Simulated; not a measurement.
Consider the substitution at a C–B bond: `CBC(C)=O` + `[OH][GeH3]` → `CC(=O)[O][GeH3]` + `BC`.

Computed with an electronic-structure code on PBE0-D4/def2-TZVP structures; ΔE is electronic, products minus reactants. CCSD(T)/CBS is the MP2 limit (def2-TZVPP, def2-QZVPP) plus CCSD(T) − MP2 in def2-TZVPP, frozen cores. This one scheme is used for every species. Functionals use def2-TZVPP. For Ge outer-core shells are correlated without core-valence functions, which leaves a few kJ/mol of doubt a bond. Scalar relativity is left out up to krypton. One conformer a species, not always the lowest.

`CBC(C)=O`:

Z-matrix (Å, degrees):
```
C
B 1 1.556
H 1 1.091 2 115.0
H 1 1.101 2 106.2 3 118.7
H 1 1.093 2 112.6 3 -126.4
C 2 1.562 1 122.0 3 -7.9
H 2 1.199 1 121.2 3 166.5
O 6 1.223 2 105.0 1 88.1
C 6 1.490 2 131.9 1 -92.0
H 9 1.095 6 109.4 2 -58.2
H 9 1.095 6 109.5 2 58.3
H 9 1.091 6 111.0 2 -179.9
```

`[OH][GeH3]`:

Z-matrix (Å, degrees):
```
Ge
O 1 1.783
H 1 1.531 2 104.3
H 1 1.541 2 109.9 3 119.6
H 1 1.541 2 109.9 3 -119.6
H 2 0.959 1 112.7 3 180.0
```

`CC(=O)[O][GeH3]`:

```xyz
11

C     1.136   -1.638    0.044
C     0.479   -0.334   -0.285
O     0.768    0.364   -1.229
O    -0.478    0.002    0.573
Ge   -1.278    1.599    0.159
H     1.914   -1.856   -0.683
H     1.560   -1.591    1.049
H     0.389   -2.433    0.046
H    -1.957    1.480   -1.206
H    -2.298    1.693    1.300
H    -0.235    2.715    0.232
```

`BC`:

Cartesian coordinates in Å:
```
B 0.275 0.591 0.589
C -0.273 -0.462 -0.404
H 0.018 1.755 0.457
H 1.022 0.276 1.472
H -1.206 -0.191 -0.902
H 0.495 -0.488 -1.198
H -0.331 -1.481 -0.015
```

```tsv
level	ΔE (kJ/mol)	difference from CCSD(T)/CBS
PBE-D4	-36.5	5.2
r2SCAN-D4	-45.6	-3.9
PBE0-D4	-44.7	-3.0
ωB97X-V	-51.5	-9.8
B2PLYP	-44.3	-2.6
PBE	-35.4	6.3
PBE0	-43.8	-2.1
HF/def2-TZVPP	-62.5	-20.8
SCS-MP2/def2-TZVPP	-47.9	-6.2
CCSD/def2-TZVPP	-47.3	-5.6
CCSD(T)/CBS	-41.7	0
```

Largest T1 diagnostic among the species: 0.017.

From PBE to PBE0 (25 % exact exchange), in def2-TZVPP and without D4, ΔE moves by −8.4 kJ/mol. In def2-TZVPP, CCSD(T) changes the Hartree–Fock value by +16.1 kJ/mol (the triples alone add +0.9 kJ/mol) and MP2 changes it by +15.6 kJ/mol.

CCSD(T)/CBS has its own doubt, a few kJ/mol and more with outer-core shells, so smaller differences from it don't rank the levels.

Wall times of runs on species here (6 to 12 atoms): PBE-D4/def2-TZVPP single point (4 runs), 0.4 to 3.7 s each on 2 to 4 threads; r2SCAN-D4/def2-TZVPP single point (4 runs), 0.75 to 7 s each on 2 to 4 threads; wB97X-V/def2-TZVPP single point (4 runs), 1 to 11 s each on 2 to 4 threads; PBE0-D4/def2-TZVP relaxation (4 runs), 2.2 to 77 s each on 2 to 4 threads; MP2/def2-QZVPP single point (2 runs), 30 to 36 s each on 4 threads; CCSD(T)/def2-TZVPP single point (4 runs), 2.5 s to 5 min each on 2 to 4 threads. They ran on various Arm Neoverse and Intel Xeon processors (where recorded). Some hosts were shared with other jobs. The program was a development build.
